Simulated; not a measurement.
Tm2+, 67 electrons, occupied as [Xe] 4f13. Calculated with a radial shooting solver on a logarithmic mesh with Libxc functionals: scalar-relativistic Kohn-Sham, LDA (Slater exchange, Perdew-Wang correlation), spin-polarised, spherical densities, point nucleus; open shells are filled with parallel spins first (spin-orbit coupling, left out, can overturn this in heavy ions).

Local quantities along the radius. ELF = 1/(1 + alpha^2) is the electron localisation function; alpha = (tau - tau_W)/tau_unif compares the Pauli kinetic energy density with that of the uniform gas (summed over spins); r v_xc is r times the local exchange-correlation potential of spin up (hartree bohr). tau is taken from the large components.

r (bohr)    ELF    alpha   r v_xc
0.001691  0.999  0.02632  -0.1182
0.001937  0.999  0.02758  -0.1323
0.002219  0.999  0.02916  -0.1477
0.002563  0.999  0.03129  -0.1657
0.002936  0.999  0.03384  -0.1843
0.003391  0.999  0.03730  -0.2058
0.003885  0.998  0.04149  -0.2276
0.004486  0.998  0.04728  -0.2524
0.00514   0.997  0.05448  -0.2771
0.005889  0.996  0.06407  -0.3030
0.006801  0.994  0.07795  -0.3313
0.007791  0.991  0.09624  -0.3584
0.008998  0.985   0.1239  -0.3869
0.01031   0.974   0.1621  -0.4129
0.01191   0.953   0.2226  -0.4389
0.01364   0.913   0.3091  -0.4613
0.01563   0.839   0.4385  -0.4813
0.01805   0.709   0.6401  -0.5001
0.02068   0.554   0.8966  -0.5169
0.02388   0.411    1.196  -0.5365
0.02736   0.339    1.398  -0.5605
0.0316    0.339    1.397  -0.5958
0.0362    0.409    1.201  -0.6401
0.04147   0.528   0.9449  -0.6933
0.0479    0.653   0.7283  -0.7536
0.05487   0.726   0.6140  -0.8072
0.06337   0.740   0.5921  -0.8531
0.0726    0.687   0.6754  -0.8821
0.08385   0.553   0.8984  -0.8993
0.09607   0.408    1.204  -0.9130
0.1101    0.342    1.387  -0.9408
0.1271    0.401    1.222  -0.9989
0.1456    0.548   0.9085   -1.074
0.1682    0.687   0.6756   -1.149
0.1927    0.733   0.6034   -1.190
0.2225    0.668   0.7049   -1.188
0.2549    0.469    1.064   -1.150
0.2921    0.274    1.626   -1.119
0.3373    0.276    1.621   -1.148
0.3865    0.465    1.073   -1.238
0.4463    0.658   0.7202   -1.340
0.5113    0.714   0.6330   -1.395
0.5905    0.670   0.7015   -1.391
0.6766    0.553   0.8992   -1.339
0.7751    0.413    1.191   -1.268
0.8952    0.339    1.397   -1.207
1.026     0.373    1.298   -1.176
1.184     0.478    1.045   -1.157
1.357     0.562   0.8834   -1.127
1.567     0.577   0.8565   -1.068
1.795     0.512   0.9768  -0.9825
2.057     0.374    1.293  -0.8723
2.376     0.195    2.033  -0.7385
2.722     0.071    3.605  -0.6064
3.143     0.017    7.710  -0.4713
3.601     0.003    18.02  -0.3564
4.159     0.000    48.83  -0.2540
4.765     0.000    130.2  -0.1773

On this mesh the ELF has minima near r = 0.027, 0.11, 0.29, 0.90 bohr, which separate the shells, and maxima near 0.063 (0.74), 0.19 (0.73), 0.51 (0.71), 1.6 (0.58).

Run time: the calculation behind this took 0.43 s on one thread (processor not recorded).
